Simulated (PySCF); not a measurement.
Species: C₅H₉NOSi.
Geometry (PBE0-D3(BJ)/def2-SVP, Å), atoms numbered from 1 in this order:
```
atom  x, y, z in Å
C1    -2.466    0.344   -0.554
O2    -2.244   -0.562    0.495
Si3   -0.905   -1.523    0.620
N4     0.581   -0.568    0.599
C5     1.029    0.252    1.616
C6     2.132    0.943    1.178
C7     2.376    0.538   -0.167
C8     1.410   -0.383   -0.492
H9    -1.694    1.133   -0.582
H10   -3.445    0.823   -0.403
H11   -2.480   -0.160   -1.538
H12   -1.024   -2.210    1.926
H13   -0.774   -2.446   -0.543
H14    0.521    0.275    2.578
H15    2.710    1.659    1.761
H16    3.178    0.880   -0.818
H17    1.248   -0.937   -1.415
```

Theory: PySCF 2.14.0, PBE0-D3(BJ)/def2-SVP geometry optimisation, gas phase.

Take the most abundant isotopes and a rigid rotor. The values belong to one conformer with, in the numbering `[CH3:1][O:2][SiH2:3][n:4]1[cH:5][cH:6][cH:7][cH:8]1`, C1–O2–Si3–N4 56°, O2–Si3–N4–C5 71°.

Task: What are A, B and C (cm⁻¹)?

Result: Ia = 142.19, Ib = 470.18, Ic = 489.58 u·Å²; 505379 MHz·u·Å²/I gives 3554, 1075 and 1032 MHz, that is A = 0.11855, B = 0.03585, C = 0.03443 cm⁻¹.

Task: What kind of rotor is it?

Result: A near-prolate asymmetric top: κ = (2 × 1075 − 3554 − 1032)/(3554 − 1032) = -0.97.

Task: What does the inertial defect say?

Result: Not planar: Δ = Ic − Ia − Ib = -122.79 u·Å². For a rigid frame Δ = −2 Σ m c², so Σ m c² = 61.40 u·Å² lies off the ab plane: 16.58 from hydrogen and 44.82 from heavier atoms. The atom farthest from that plane is 2.09 Å away.

Task: Give the other two planar moments, Paa and Pbb, and the rms extents of the mass along the axes.

Result: Paa = Σ m a² = (Ib + Ic − Ia)/2 = 408.78 and Pbb = Σ m b² = (Ia + Ic − Ib)/2 = 80.80 u·Å². With the mass M = 127.05 u, the rms extents √(P/M) along a, b and c are 1.79, 0.80, 0.70 Å.

Task: Predict some low-J microwave lines.

Result: The dipole components are |μa| = 0.92 D, |μb| = 0.62 D, |μc| = 0.60 D. The squared components, which scale the intensities, stand as 1.00 : 0.45 : 0.42 (a : b : c). Some lines, for components of 0.1 D or more:

| type | branch | J(Ka,Kc) | MHz | lower level (cm⁻¹) |
| --- | --- | --- | --- | --- |
| b | R | 2(0,2) ← 1(1,1) | 1734 | 0.153 |
| a | R | 1(0,1) ← 0(0,0) | 2107 | 0.000 |
| c | Q | 2(1,2) ← 2(0,2) | 2437 | 0.211 |
| c | Q | 1(1,1) ← 1(0,1) | 2479 | 0.070 |
| b | Q | 1(1,0) ← 1(0,1) | 2522 | 0.070 |
| b | Q | 2(1,1) ← 2(0,2) | 2565 | 0.211 |
| a | R | 2(1,2) ← 1(1,1) | 4172 | 0.153 |
| a | R | 2(0,2) ← 1(0,1) | 4214 | 0.070 |
| a | R | 2(1,1) ← 1(1,0) | 4257 | 0.154 |
| b | R | 1(1,1) ← 0(0,0) | 4586 | 0.000 |
| c | R | 1(1,0) ← 0(0,0) | 4629 | 0.000 |
| b | R | 2(1,2) ← 1(0,1) | 6651 | 0.070 |
| c | R | 2(1,1) ← 1(0,1) | 6779 | 0.070 |
| c | Q | 2(2,1) ← 2(1,1) | 7438 | 0.296 |
| b | Q | 2(2,0) ← 2(1,1) | 7439 | 0.296 |
| b | Q | 2(2,1) ← 2(1,2) | 7566 | 0.292 |
| b | R | 2(2,1) ← 1(1,0) | 11695 | 0.154 |
| c | R | 2(2,0) ← 1(1,0) | 11695 | 0.154 |
| c | R | 2(2,1) ← 1(1,1) | 11737 | 0.153 |
| b | R | 2(2,0) ← 1(1,1) | 11738 | 0.153 |

Task: Estimate the classical rotational partition function at 100 K, 200 K and 500 K.

Result: Point group C1, symmetry number σ = 1; q = (√π/σ)·√((kT/h)³/(ABC)), k/h = 20836.6 MHz/K: 84900 at 100 K, 240000 at 200 K, 949000 at 500 K.

No PBE0-D3(BJ)/def2-SVP frequencies stand behind this structure, so it isn't proved a minimum. No vibrational averaging or centrifugal distortion is included, and the geometry carries the error of its method. A rigid rotor knows nothing of internal rotation, which can split or shift real lines. Quadrupole hyperfine structure (14N) is left out.

The PBE0-D3(BJ)/def2-SVP geometry optimisation behind this (17 atoms in its input) needed 8.3 min (wall time) on one thread (processor not recorded).
